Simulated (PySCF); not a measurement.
Structure problem from calculated spectra and properties.

Elements present: C, H, N and Si. Monoisotopic mass: 101.0661 u.

| Quantity | Value |
| --- | --- |
| 13C NMR | chemical shifts (computed TMS as zero) by class: 172.3 (1 C), 10.0 (1 C), 9.5 (1 C), -2.3 (1 C) ppm [GIAO B3LYP/pcSseg-1] |
| Dipole | 0.77 D [CAM-B3LYP/def2-SVPD] |
| Rotational structure | rotational constants A, B, C: 2.925, 2.392, 1.449 GHz [PBE0-D3(BJ)/def2-SVP] |
| NMR, other nuclei | isotropic shieldings of nuclei other than C and H, by class: -179 (1 N), 329 (1 Si) ppm [GIAO B3LYP/pcSseg-1] |
| 1H NMR | chemical shifts (computed TMS as zero) by class: 8.58 (1 H), 8.41 (1 H), 4.37 (1 H), 0.91 (1 H), 0.89 (3 H), 0.42 (1 H), 0.29 (3 H) ppm [GIAO B3LYP/pcSseg-1] |
| UV, strongest line | among the 10 lowest singlet transitions: S9 at 8.14 eV (152 nm, f = 0.124) [TDDFT CAM-B3LYP/def2-SVPD] |

Electronic properties: PySCF, gas phase, density fitting. Levels stand in brackets. Geometry: PBE0-D3(BJ)/def2-SVP, one conformer, isolated molecule. Each NMR value is the plain mean over a class of atoms that symmetry, rotation or inversion makes alike.

Task: Which formula fits the mass and the elements?

Result: C4H11NSi (calculated 101.0661). No other formula that holds each of these elements comes within 0.0003 u with a fitting electron parity and a possible valence count.

Task: Give a SMILES that accounts for the data.

Result: Numbering: `[CH2:1]=[N:2][Si@H:3]([CH3:4])[CH2:5][CH3:6]`. Its formula, C4H11NSi, gives 1 degree of unsaturation: 0 rings and 1 π bond in the structure found. 4 carbons fall into 4 classes; from least to most shielded: C=N carbon [C1] (172.3 ppm), sp3 carbon bound to silicon [C5] (10.0 ppm), methyl carbon [C6] (9.5 ppm), Si-methyl carbon [C4] (-2.3 ppm). Hydrogen classes from least to most shielded: 1 H on a C=N carbon, C1 (8.58 ppm), 1 H on a C=N carbon, C1 (8.41 ppm), 1 H on an SiH silicon, Si3 (4.37 ppm), 1 H on an sp3 carbon bound to silicon, C5 (0.91 ppm), 3 H on a methyl carbon, C6 (0.89 ppm, a mean of values up to 0.5 ppm apart in this geometry), 1 H on an sp3 carbon bound to silicon, C5 (0.42 ppm), 3 H on an Si-methyl carbon, C4 (0.29 ppm, a mean of values up to 0.5 ppm apart in this geometry). The other shieldings belong to: -179 ppm, C=N nitrogen [N2]; 329 ppm, SiH silicon [Si3]. The optimised geometry has point group C1 and is an asymmetric top. Structure: `C=N[Si@H](C)CC`. Computed isomers that give other values at the same levels: `CN1CCC[SiH2]1` (rotational constant A: 4.200 GHz; this holds for the one conformer computed); `CN([SiH3])C1CC1` (rotational constant A: 4.450 GHz; this holds for the one conformer computed); `CN[C@@H]1CC[SiH2]1` (13C chemical shifts (computed TMS as zero) by class: 56.0 (1 C), 38.7 (1 C), 34.6 (1 C), 10.7 (1 C) ppm). The assignments are read from this structure; whether some other isomer fits the data as well wasn't checked. The mirror image fits equally.

The values belong to the conformer `[CH2:1]=[N:2][Si@H:3]([CH3:4])[CH2:5][CH3:6]`: C1–N2–Si3–C4 -121°, N2–Si3–C5–C6 -58°.

Wall times with 17 atoms in the input: B3LYP/pcSseg-1 NMR shielding (2 runs), 18 to 46 s each; PBE0-D3(BJ)/def2-SVP geometry optimisation (3 runs), 28 to 98 s each; TDDFT CAM-B3LYP/def2-SVPD, 2.6 min. They ran on one thread of AMD EPYC 9R45 or Intel Xeon at 2.5 GHz (where recorded). The times give a sense of scale, and aren't a controlled comparison. Some hosts were shared with other jobs, which can slow a run.
